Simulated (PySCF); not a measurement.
## Atomic charges against the basis set

CH₆N₂OSi₂.
Numbering: `[O:1]=[CH:2][N:3]1[SiH2:4][NH:5][SiH2:6]1` (hydrogens: H7 on C2; H8, H9 on Si4; H10 on N5; H11, H12 on Si6)

PBE0 throughout (PySCF), one geometry, spherical d and f functions. Isolated species at its PBE0-D3(BJ)/def2-SVP geometry (one conformer only). Atoms taken as equivalent share a column and are averaged. The first 7 of 8 kinds of atom are listed.

Mulliken charges (e):

| basis | functions | O1 | C2 | N3 | Si4/Si6 | N5 | H7 | H8/H9/H11/H12 |
| --- | --- | --- | --- | --- | --- | --- | --- | --- |
| STO-3G | 44 | -0.255 | +0.133 | -0.540 | +0.798 | -0.661 | +0.044 | -0.122 |
| 6-31G | 74 | -0.440 | +0.395 | -1.027 | +1.101 | -1.142 | +0.143 | -0.123 |
| pcSseg-0 | 74 | -0.514 | +0.504 | -1.257 | +1.198 | -1.286 | +0.195 | -0.097 |
| 6-31G* | 104 | -0.432 | +0.345 | -0.662 | +0.715 | -0.856 | +0.135 | -0.080 |
| cc-pVDZ | 122 | -0.266 | +0.253 | -0.456 | +0.487 | -0.405 | +0.011 | -0.055 |
| def2-SVP | 122 | -0.281 | +0.263 | -0.571 | +0.654 | -0.546 | +0.009 | -0.083 |
| aug-cc-pVDZ | 200 | -0.527 | +0.668 | -0.241 | -0.185 | -0.479 | -0.267 | +0.329 |
| 6-311+G(2d,p) | 214 | -0.447 | +0.255 | -0.845 | +0.988 | -1.068 | +0.104 | -0.056 |
| def2-TZVP | 234 | -0.341 | +0.133 | -0.236 | +0.400 | -0.571 | +0.075 | -0.023 |
| cc-pVTZ | 272 | -0.323 | +0.165 | -0.204 | +0.327 | -0.344 | +0.046 | -0.035 |
| IGLO-III | 288 | -0.462 | +0.292 | -0.599 | +0.995 | -0.795 | +0.044 | -0.165 |
| pcSseg-2 | 314 | -0.427 | +0.394 | -0.662 | +0.886 | -0.743 | +0.006 | -0.129 |

IAO charges (e):

```json
{"basis": "STO-3G", "functions": "44", "O1": "-0.271", "C2": "+0.102", "N3": "-0.626", "Si4/Si6": "+0.908", "N5": "-0.810", "H7": "+0.081", "H8/H9/H11/H12": "-0.122"}
{"basis": "6-31G", "functions": "74", "O1": "-0.439", "C2": "+0.277", "N3": "-0.669", "Si4/Si6": "+0.864", "N5": "-0.891", "H7": "+0.115", "H8/H9/H11/H12": "-0.100"}
{"basis": "pcSseg-0", "functions": "74", "O1": "-0.433", "C2": "+0.285", "N3": "-0.688", "Si4/Si6": "+0.889", "N5": "-0.891", "H7": "+0.104", "H8/H9/H11/H12": "-0.105"}
{"basis": "6-31G*", "functions": "104", "O1": "-0.456", "C2": "+0.325", "N3": "-0.727", "Si4/Si6": "+0.988", "N5": "-0.937", "H7": "+0.100", "H8/H9/H11/H12": "-0.139"}
{"basis": "cc-pVDZ", "functions": "122", "O1": "-0.448", "C2": "+0.318", "N3": "-0.714", "Si4/Si6": "+0.977", "N5": "-0.926", "H7": "+0.099", "H8/H9/H11/H12": "-0.139"}
{"basis": "def2-SVP", "functions": "122", "O1": "-0.451", "C2": "+0.319", "N3": "-0.719", "Si4/Si6": "+0.996", "N5": "-0.927", "H7": "+0.094", "H8/H9/H11/H12": "-0.145"}
{"basis": "aug-cc-pVDZ", "functions": "200", "O1": "-0.473", "C2": "+0.326", "N3": "-0.719", "Si4/Si6": "+0.984", "N5": "-0.948", "H7": "+0.106", "H8/H9/H11/H12": "-0.136"}
{"basis": "6-311+G(2d,p)", "functions": "214", "O1": "-0.475", "C2": "+0.327", "N3": "-0.739", "Si4/Si6": "+1.019", "N5": "-0.968", "H7": "+0.107", "H8/H9/H11/H12": "-0.144"}
{"basis": "def2-TZVP", "functions": "234", "O1": "-0.473", "C2": "+0.330", "N3": "-0.744", "Si4/Si6": "+1.030", "N5": "-0.969", "H7": "+0.104", "H8/H9/H11/H12": "-0.148"}
{"basis": "cc-pVTZ", "functions": "272", "O1": "-0.469", "C2": "+0.328", "N3": "-0.737", "Si4/Si6": "+1.015", "N5": "-0.961", "H7": "+0.104", "H8/H9/H11/H12": "-0.144"}
{"basis": "IGLO-III", "functions": "288", "O1": "-0.475", "C2": "+0.327", "N3": "-0.742", "Si4/Si6": "+1.028", "N5": "-0.971", "H7": "+0.106", "H8/H9/H11/H12": "-0.146"}
{"basis": "pcSseg-2", "functions": "314", "O1": "-0.474", "C2": "+0.330", "N3": "-0.744", "Si4/Si6": "+1.028", "N5": "-0.970", "H7": "+0.105", "H8/H9/H11/H12": "-0.147"}
```

Hirshfeld charges (e):

| basis | functions | O1 | C2 | N3 | Si4/Si6 | N5 | H7 | H8/H9/H11/H12 |
| --- | --- | --- | --- | --- | --- | --- | --- | --- |
| STO-3G | 44 | -0.220 | +0.107 | -0.288 | +0.508 | -0.373 | -0.002 | -0.084 |
| 6-31G | 74 | -0.276 | +0.141 | -0.259 | +0.423 | -0.357 | +0.047 | -0.067 |
| pcSseg-0 | 74 | -0.272 | +0.128 | -0.241 | +0.442 | -0.348 | +0.037 | -0.076 |
| 6-31G* | 104 | -0.272 | +0.143 | -0.236 | +0.398 | -0.329 | +0.047 | -0.071 |
| cc-pVDZ | 122 | -0.261 | +0.132 | -0.227 | +0.408 | -0.323 | +0.040 | -0.077 |
| def2-SVP | 122 | -0.272 | +0.135 | -0.225 | +0.414 | -0.323 | +0.039 | -0.078 |
| aug-cc-pVDZ | 200 | -0.276 | +0.133 | -0.251 | +0.425 | -0.345 | +0.049 | -0.072 |
| 6-311+G(2d,p) | 214 | -0.278 | +0.131 | -0.252 | +0.424 | -0.340 | +0.050 | -0.072 |
| def2-TZVP | 234 | -0.276 | +0.134 | -0.243 | +0.417 | -0.336 | +0.047 | -0.073 |
| cc-pVTZ | 272 | -0.273 | +0.134 | -0.239 | +0.416 | -0.335 | +0.046 | -0.074 |
| IGLO-III | 288 | -0.279 | +0.129 | -0.242 | +0.417 | -0.335 | +0.047 | -0.071 |
| pcSseg-2 | 314 | -0.278 | +0.133 | -0.248 | +0.426 | -0.343 | +0.048 | -0.073 |

ESP-fitted charges (e):

```tsv
basis	functions	O1	C2	N3	Si4/Si6	N5	H7	H8/H9/H11/H12
STO-3G	44	-0.349	+0.309	-0.401	+0.651	-0.675	-0.018	-0.109
6-31G	74	-0.544	+0.612	-0.697	+0.907	-1.081	-0.002	-0.140
pcSseg-0	74	-0.552	+0.651	-0.813	+1.062	-1.141	+0.002	-0.181
6-31G*	104	-0.463	+0.445	-0.505	+0.717	-0.913	+0.027	-0.114
cc-pVDZ	122	-0.444	+0.411	-0.442	+0.634	-0.816	+0.028	-0.100
def2-SVP	122	-0.475	+0.472	-0.506	+0.716	-0.864	+0.014	-0.119
aug-cc-pVDZ	200	-0.495	+0.462	-0.458	+0.683	-0.876	+0.024	-0.108
6-311+G(2d,p)	214	-0.486	+0.430	-0.454	+0.684	-0.911	+0.038	-0.104
def2-TZVP	234	-0.482	+0.435	-0.432	+0.659	-0.866	+0.030	-0.105
cc-pVTZ	272	-0.468	+0.413	-0.425	+0.657	-0.844	+0.034	-0.107
IGLO-III	288	-0.487	+0.439	-0.442	+0.667	-0.876	+0.032	-0.105
pcSseg-2	314	-0.501	+0.467	-0.478	+0.720	-0.911	+0.026	-0.116
```

Some averages cover members that differ in this geometry, most widely: Si4/Si6, Mulliken in aug-cc-pVDZ -0.205 to -0.165; Si4/Si6, Mulliken in IGLO-III +0.977 to +1.013; Si4/Si6, Mulliken in pcSseg-0 +1.183 to +1.212; Si4/Si6, Mulliken in 6-311+G(2d,p) +0.975 to +1.002 e.

Task: Which scheme is steadiest as the basis changes?

Result: Largest range over the bases for any column: Hirshfeld 0.11 e, IAO 0.23 e, ESP-fitted 0.47 e, Mulliken 1.38 e. Hirshfeld charges move least and Mulliken charges most, counted in e. Without the minimal STO-3G basis the ranges are Hirshfeld 0.04, IAO 0.17, ESP-fitted 0.43, Mulliken 1.38 e.

Task: How much do the charges still move between the two largest bases, IGLO-III and pcSseg-2?

Result: At most, over all atoms: Mulliken 0.125 e, IAO 0.003 e, Hirshfeld 0.010 e, ESP-fitted 0.054 e.

Task: What do the same runs give for the total energy, the frontier levels and the dipole moment?

Result: 
```csv
basis,energy (Eh),HOMO (eV),LUMO (eV),μ (D)
STO-3G,-795.3307,-3.53,4.54,3.50
6-31G,-804.8041,-7.42,-0.60,4.23
pcSseg-0,-803.7885,-7.53,-0.59,4.19
6-31G*,-804.9684,-7.38,-0.45,4.08
cc-pVDZ,-805.0114,-7.36,-0.41,3.97
def2-SVP,-804.6649,-7.47,-0.39,4.08
aug-cc-pVDZ,-805.0350,-7.68,-0.95,4.16
"6-311+G(2d,p)",-805.1076,-7.71,-0.96,4.21
def2-TZVP,-805.1355,-7.65,-0.77,4.17
cc-pVTZ,-805.1262,-7.60,-0.66,4.08
IGLO-III,-805.1374,-7.68,-0.73,4.19
pcSseg-2,-805.1479,-7.69,-0.87,4.21
```

The dipole is fixed by the density alone, so its range of 0.73 D shows that the density itself changes with the basis, not only its division among atoms.

Run times: 12 timed runs behind this (inputs of 12 atoms) took 3.1 to 56 s of wall time each (median 18 s), on one thread of Arm Neoverse V2. For example: PBE0/STO-3G NMR shielding, 3.1 s; PBE0/6-31G NMR shielding, 6.4 s; PBE0/def2-SVP NMR shielding, 11 s; PBE0/6-311+G(2d,p) NMR shielding, 27 s; PBE0/cc-pVTZ NMR shielding, 43 s; PBE0/pcSseg-2 NMR shielding, 56 s. The times give a sense of scale, and aren't a controlled comparison. The hosts were shared, so the times are rough.
